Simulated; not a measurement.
Mulliken charges of CH5BrFNSi, SMILES `N[SiH](Br)CF` from ωB97M-V/def2-TZVPP (PBE0-D4/def2-TZVP geometry).

| atom | x (Å) | y (Å) | z (Å) | charge (e) |
| --- | --- | --- | --- | --- |
| N1 | -0.310 | 0.103 | 1.577 | -0.353 |
| Si2 | 0.552 | -0.411 | 0.206 | 0.438 |
| Br3 | 2.558 | 0.550 | -0.069 | -0.233 |
| C4 | -0.506 | 0.026 | -1.295 | -0.078 |
| F5 | -0.981 | 1.328 | -1.158 | -0.240 |
| H6 | 0.024 | -0.104 | 2.504 | 0.118 |
| H7 | -0.762 | 1.005 | 1.543 | 0.135 |
| H8 | 0.821 | -1.864 | 0.286 | -0.019 |
| H9 | -1.369 | -0.645 | -1.360 | 0.117 |
| H10 | 0.056 | -0.039 | -2.231 | 0.115 |

Task: By hand: the dipole of these point charges (1 e Å = 4.8032 D).

Result: Σ q r = (-0.239, -0.586, 0.011) e Å, of length 0.633 e Å = 3.04 D.

Task: How does the dipole of the full density compare? (An estimate is asked.)

Result: the program gave: (-0.234, -0.258, 0.198) e Å, 1.92 D; the point charges give 1.58 times that, at 34° from its direction.

Point charges leave out the atoms' own dipoles, such as those of lone pairs, and Mulliken's split depends on the basis, so the two needn't agree.

Wall-clock times of runs on this molecule (10 atoms): PBE0-D4/def2-TZVPP single point, 3.2 s; wB97M-V/def2-TZVPP single point, 12 s; PBE0-D4/def2-TZVP relaxation, 30 s. They ran on 4 threads of Arm Neoverse V2. The hosts were shared with other jobs. The program was a development build.
